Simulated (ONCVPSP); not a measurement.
Plane-wave convergence, ONCV potential for Al

ONCVPSP 4.0.1 input, shortened (lines: element, Z, core and valence counts, functional; n l f; lmax; l rc ep ncon nbas qcut; lloc lpopt rc5 dvloc0; l nproj debl; icmod fcfact rcfact), PBEsol, scalar-relativistic:

```
  Al 13.00    3    2  -116133      upf
    1    0    2.00
    2    0    2.00
    2    1    6.00
    3    0    2.00
    3    1    0.50
    2
    0    2.00    0.00    4    7    3.10
    1    2.60    0.00    4    7    2.70
    2    2.80    0.39    4    8    3.70
    4    5    1.95    3.00
    0    2    1.70
    1    2    2.50
    2    3    3.00
    1    0.35    0.00
```

Problem. For each optimised wave give the share of its norm inside rc, the residual kinetic energy above qcut (Ha) and the cutoffs (Ha) for errors of 10, 1, 0.1 and 0.01 mHa per electron.

Solution.

| wave | norm inside rc | residual KE | 10 mHa | 1 mHa | 0.1 mHa | 0.01 mHa |
| --- | --- | --- | --- | --- | --- | --- |
| 3s | 0.347 | 2.1e-03 | 3.3 | 6.0 | 24.4 | 30.1 |
| s projector 2 | 0.119 | 1.2e-02 | 5.0 | 10.9 | 24.3 | 39.6 |
| 3p | 0.393 | 5.1e-05 | 1.4 | 2.1 | 2.9 | 16.3 |
| p projector 2 | 0.168 | 4.2e-02 | 4.1 | 6.6 | 19.6 | 28.3 |
| d projector 1 | 0.295 | 2.2e-04 | 3.8 | 5.7 | 10.2 | 28.2 |
| d projector 2 | 0.167 | 9.0e-02 | 14.8 | 36.7 | 42.6 | 55.6 |
| d projector 3 | 0.168 | 1.7e+00 | 13.8 | 31.9 | 46.9 | 52.2 |

The occupied waves need 6.0 Ha and 24 Ha for 1 and 0.1 mHa. The cutoffs count occupied waves only; projector 2 of the d channel, the hardest unoccupied one, needs 37 Ha at the loose tolerance.

Cost: the ONCVPSP run behind this took 6.1 s (wall time) on one thread (processor not recorded).
